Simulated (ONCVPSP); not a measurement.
**Scattering properties, ONCV potential for Sr (Z = 38)**

ONCVPSP 4.0.1 input, shortened (lines: element, Z, core and valence counts, functional; n l f; lmax; l rc ep ncon nbas qcut; lloc lpopt rc5 dvloc0; l nproj debl; icmod fcfact rcfact), PBE, non-relativistic:

```
  Sr 38.00    6    3        4      upf
    1    0    2.00
    2    0    2.00
    2    1    6.00
    3    0    2.00
    3    1    6.00
    3    2   10.00
    4    0    2.00
    4    1    6.00
    5    0    2.00
    2
    0    2.65    0.00    5    8    4.60
    1    2.55    0.00    3    7    5.70
    2    2.85    0.20    4    7    3.70
    4    5    1.70    2.00
    0    2    0.80
    1    2    3.00
    2    2    0.60
    2    0.65    0.85
```

In the d channel the program set the typed energies aside and used -0.057, 0.543 Ha.

The phase is arctan(r·R′/R) of the radial function R(r), unwrapped; energies in Ha, scanned from -3 to 5 Ha. A pole is an energy at which the radial function vanishes at the test radius. The pseudo phase is shifted by a multiple of π to meet the all-electron one at the reference energy, and phase errors are pseudo minus all-electron; the curves can meet again beyond the range given. Levels narrower than the energy grid can be missing from the lists of poles.

```json
{"channel": "s", "radius (bohr)": "2.69", "reference energy (Ha)": "-0.13", "poles, all-electron": "-1.39, 1.87", "poles, pseudo": "-1.39, 1.88", "unbroken range about the reference energy with phases within 0.05 rad": "below 3.3", "phase error 1 Ha above the reference energy (rad)": "+0.001"}
{"channel": "p", "radius (bohr)": "2.59", "reference energy (Ha)": "-0.84", "poles, all-electron": "-0.67, 2.72", "poles, pseudo": "-0.67, 2.71", "unbroken range about the reference energy with phases within 0.05 rad": "below 4.2", "phase error 1 Ha above the reference energy (rad)": "-0.004"}
{"channel": "d", "radius (bohr)": "2.89", "reference energy (Ha)": "-0.06", "poles, all-electron": "0.32, 2.86", "poles, pseudo": "0.32, 2.80", "unbroken range about the reference energy with phases within 0.05 rad": "below 3.9", "phase error 1 Ha above the reference energy (rad)": "-0.001"}
```

Phases in the s channel:

| E (Ha) | all-electron | pseudo |
| --- | --- | --- |
| -2.98 | 1.363 | 1.363 |
| -2.54 | 1.331 | 1.331 |
| -2.10 | 1.269 | 1.269 |
| -1.66 | 0.934 | 0.934 |
| -1.22 | -1.740 | -1.740 |
| -0.78 | -1.931 | -1.931 |
| -0.34 | -2.243 | -2.243 |
| 0.10 | -3.356 | -3.355 |
| 0.54 | -4.284 | -4.284 |
| 0.98 | -4.532 | -4.532 |
| 1.42 | -4.641 | -4.640 |
| 1.86 | -4.711 | -4.710 |
| 2.30 | -4.771 | -4.770 |
| 2.74 | -4.840 | -4.843 |
| 3.18 | -4.961 | -4.987 |
| 3.62 | -5.353 | -5.777 |
| 4.06 | -7.054 | -7.503 |
| 4.50 | -7.571 | -7.737 |
| 4.94 | -7.701 | -7.835 |

Run time: the ONCVPSP run behind this took 3.7 s on one thread (processor not recorded).
